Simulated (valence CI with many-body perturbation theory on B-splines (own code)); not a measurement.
# E1 line list for Db II

Level of theory: configuration interaction combined with many-body perturbation theory (CI+MBPT): four valence electrons over a frozen Dirac-Fock core [Rn] 5f14, radial functions for each j: 9 s, 9 p, 10 d, 8 f, 5 g, 3 h, 1 i, with the one-electron correlation potential Σ1 (screened to all orders), the two-electron term Σ2, the three-electron term Σ3, Breit, model QED; selected single and double excitations, second order for the rest, scaled by the run's own slope (own B-spline code, finite nucleus).

For open d shells near neutrality this method errs by about 400 cm⁻¹ on average, and by 1,000 to 3,000 in the worst levels. Among the levels kept, up to 340 cm⁻¹ of a level comes from second order outside the variational space, and about a tenth of that is noise between levels of different J, which matters for small intervals.

Lines 1 to 50 of 171 in falling wavelength, among levels below 5.855 eV, chosen from the strongest by gf and those to the six lowest levels. Wavelengths and rates use the calculated energies, so an error of 400 cm⁻¹ moves a line at 14970 Å by 6 % and its rate by three times that or more. Electric multipoles are in the length gauge, E1 and E2 with the static RPA response of the core. Weak lines are less certain than strong ones. Lines between different terms over intervals too small for the method are left out, as are lines whose strength nearly cancels. The highest levels of a list are the least certain.

Names give the largest LS component (configuration and term), which can be under half, so a name can repeat, a term be missing and a line seem to break the LS rules; names also repeat where a configuration has a term twice. Letters in brackets count levels of one name in rising energy.

```csv
λ vac (Å),Upper,Lower,A (s⁻¹),S (a.u.) with core polarisation,S without
14970,6d2 7s 7p 3G°_3,6d3 7s 3F_4 [b],8.28e+03,9.59e-02,1.21e-01
13390,6d 7s2 7p 3F°_3,6d3 7s 3F_4 [a],2.18e+04,1.81e-01,2.14e-01
13210,6d 7s2 7p 3F°_3,6d3 7s 3P_2 [a],1.40e+04,1.12e-01,1.49e-01
12230,6d2 7s 7p 5D°_2 [b],6d3 7s 1D_2,1.49e+04,6.75e-02,7.98e-02
12120,6d2 7s 7p 5P°_1,6d3 7s 3P_2 [a],8.21e+04,2.16e-01,2.62e-01
11930,6d 7s2 7p 3D°_2 [b],6d3 7s 3D_3,2.06e+04,8.65e-02,1.04e-01
10930,6d2 7s 7p 5D°_1,6d2 7s2 1S_0,3.57e+04,6.91e-02,8.97e-02
10850,6d2 7s 7p 5G°_5,6d3 7s 3F_4 [a],2.15e+04,1.49e-01,1.79e-01
10320,6d2 7s 7p 3G°_3,6d3 7s 3F_4 [a],3.40e+04,1.29e-01,1.55e-01
10010,6d2 7s 7p 5F°_2,6d3 7s 3D_1,4.20e+04,1.04e-01,1.28e-01
9678,6d2 7s 7p 5F°_1,6d3 7s 3F_2 [a],7.69e+04,1.03e-01,1.22e-01
9620,6d 7s2 7p 3F°_2,6d3 7s 5F_1,1.56e+03,3.44e-03,5.70e-03
9461,6d2 7s 7p 5P°_1,6d3 7s 3P_1 [a],6.56e+04,8.23e-02,1.07e-01
9359,6d2 7s 7p 5D°_2 [b],6d3 7s 3D_3,4.36e+04,8.82e-02,1.10e-01
9073,6d 7s2 7p 3D°_2 [a],6d3 7s 5P_1,4.98e+04,9.18e-02,1.20e-01
8576,6d2 7s 7p 5F°_2,6d3 7s 3G_3,3.09e+04,4.81e-02,4.93e-02
8329,6d 7s2 7p 3F°_2,6d2 7s2 3P_1,5.21e+03,7.42e-03,1.10e-02
8096,6d 7s2 7p 3F°_2,6d2 7s2 3P_2,2.42e+04,3.17e-02,4.49e-02
7911,6d2 7s 7p 5D°_2 [b],6d3 7s 3P_1 [a],5.15e+04,6.29e-02,7.61e-02
7621,6d2 7s 7p 5G°_3 [b],6d3 7s 5P_2,8.71e+04,1.33e-01,1.79e-01
7383,6d 7s2 7p 3F°_2,6d2 7s2 3F_3,4.35e+02,4.32e-04,4.38e-04
7100,6d2 7s 7p 5F°_2,6d3 7s 5P_2,1.08e+05,9.57e-02,1.28e-01
6308,6d2 7s 7p 5D°_1,6d3 7s 3P_0 [a],2.75e+05,1.02e-01,1.28e-01
6308,6d2 7s 7p 5D°_1,6d3 7s 3F_2 [a],9.24e+04,3.43e-02,4.26e-02
5906,6d 7s2 7p 3F°_3,6d3 7s 5P_3,6.49e+04,4.62e-02,5.38e-02
5857,6d3 7s 1P_1,6d2 7s 7p 5G°_2,1.03e+05,3.08e-02,4.05e-02
5842,6d 7s2 7p 3F°_3,6d3 7s 3H_4 [a],6.04e+05,4.16e-01,5.08e-01
5749,6d 7s2 7p 3D°_2 [b],6d3 7s 3F_2 [a],2.01e+05,9.42e-02,1.29e-01
5688,6d2 7s 7p 5G°_3 [a],6d3 7s 5F_2,2.75e+05,1.75e-01,2.27e-01
5674,6d2 7s 7p 5P°_1,6d3 7s 3P_0 [a],1.48e+05,4.00e-02,5.10e-02
5534,6d2 7s 7p 5G°_4,6d3 7s 5F_5,1.22e+05,9.20e-02,1.42e-01
5486,6d 7s2 7p 3D°_1,6d3 7s 5F_1,6.47e+05,1.58e-01,2.17e-01
5402,6d 7s2 7p 3P°_1,6d3 7s 3P_0 [a],4.09e+05,9.54e-02,1.18e-01
5398,6d 7s2 7p 3D°_2 [b],6d3 7s 3G_3,7.31e+05,2.84e-01,3.70e-01
5361,6d2 7s 7p 5D°_4,6d3 7s 5P_3,1.67e+06,1.14e+00,1.50e+00
5352,6d2 7s 7p 5G°_3 [b],6d2 7s2 1D_2,5.49e+04,2.91e-02,3.84e-02
5309,6d2 7s 7p 5D°_4,6d3 7s 3H_4 [a],1.96e+05,1.31e-01,1.76e-01
5302,6d2 7s 7p 5G°_5,6d3 7s 3H_4 [a],1.87e+05,1.52e-01,1.95e-01
5258,6d2 7s 7p 5G°_2,6d3 7s 5F_1,9.58e+05,3.44e-01,4.35e-01
5218,6d2 7s 7p 3G°_3,6d3 7s 3F_2 [a],8.72e+04,4.28e-02,5.89e-02
5204,6d2 7s 7p 5D°_2 [a],6d3 7s 3G_3,3.25e+05,1.13e-01,1.70e-01
5171,6d2 7s 7p 3G°_3,6d3 7s 3H_4 [a],1.43e+06,6.82e-01,8.96e-01
5089,6d2 7s 7p 5F°_2,6d2 7s2 1D_2,2.63e+05,8.57e-02,1.03e-01
5077,6d2 7s 7p 5D°_2 [b],6d3 7s 3F_2 [a],1.11e+06,3.59e-01,4.56e-01
5074,6d2 7s 7p 5G°_4,6d3 7s 5F_4 [b],1.64e+05,9.52e-02,1.30e-01
5052,6d2 7s 7p 5D°_4,6d3 7s 3G_3,1.63e+06,9.34e-01,1.20e+00
5040,6d 7s2 7p 3D°_1,6d2 7s2 3P_1,2.14e+06,4.07e-01,5.24e-01
4954,6d 7s2 7p 3D°_1,6d2 7s2 3P_2,1.44e+05,2.60e-02,3.39e-02
4927,6d2 7s 7p 3G°_3,6d3 7s 3G_3,1.19e+06,4.91e-01,6.12e-01
4878,6d 7s2 7p 3F°_3,6d3 7s 5P_2,1.09e+06,4.39e-01,5.72e-01
```

Run time: the calculation behind this took 9.7 min (wall time) on one thread of Intel Xeon at 2.3 GHz. The host was shared, so the time is rough.
